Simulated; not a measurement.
Reaction (redistribution): `[BH2][AlH][OH]` + `BN(C)[SiH3]` → `[BH2][AlH][N](C)[SiH3]` + `BO`

Computed with an electronic-structure code on PBE0-D4/def2-TZVP structures; ΔE is electronic, products minus reactants. CCSD(T)/CBS adds triple-zeta CCSD(T) − MP2 to the extrapolated MP2 energy (def2 sets, frozen cores). This one scheme is used for every species. DFT in def2-TZVPP. B3LYP here is the variant with VWN-RPA as its local correlation; programs differ in this. Each species was taken in one conformer, which may not be the lowest.

```
             level  ΔE (kJ/mol)  difference from CCSD(T)/CBS
            PBE-D4         41.6                         -3.6
         r2SCAN-D4         43.1                         -2.1
           PBE0-D4         41.9                         -3.3
           ωB97M-V         43.4                         -1.8
            B2PLYP         46.7                          1.5
               PBE         44.1                         -1.1
            r2SCAN         44.0                         -1.2
              PBE0         44.3                         -0.9
             B3LYP         47.9                          2.7
     HF/def2-TZVPP         45.4                          0.2
    MP2/def2-TZVPP         44.9                         -0.3
CCSD(T)/def2-TZVPP         43.0                         -2.2
     HF/def2-QZVPP         45.4                          0.2
    MP2/def2-QZVPP         46.2                          1.0
SCS-MP2/def2-QZVPP         45.9                          0.7
      HF/CBS(def2)         45.4                          0.2
       CCSD(T)/CBS         45.2                            0
```

Largest T1 diagnostic among the species: 0.014.

The D4 term adds −4.0 kJ/mol with B3LYP and −2.5 kJ/mol with PBE0; it sums over pairs of atoms, weighted by their polarisabilities, and B3LYP, whose exchange is more repulsive, gets the larger term.

CCSD(T)/CBS has its own doubt, a few kJ/mol and more with outer-core shells, so smaller differences from it don't rank the levels.

Wall times of runs on species here (5 to 14 atoms): PBE-D4/def2-TZVPP single point (4 runs), 0.75 to 4.5 s each on 2 to 4 threads; r2SCAN-D4/def2-TZVPP single point (4 runs), 1.5 to 9 s each on 2 to 4 threads; wB97M-V/def2-TZVPP single point (4 runs), 2.7 to 21 s each on 2 to 4 threads; PBE0-D4/def2-TZVP relaxation (4 runs), 3.9 to 52 s each on 2 to 4 threads; CCSD(T)/def2-QZVPP single point, 37 s on 2 threads; CCSD(T)/def2-TZVPP single point (4 runs), 2.5 s to 15 min each on 2 to 4 threads. They ran on Arm Neoverse V1 or Arm Neoverse V2 (where recorded). Some hosts were shared, so the times are rough. The program was a development build.
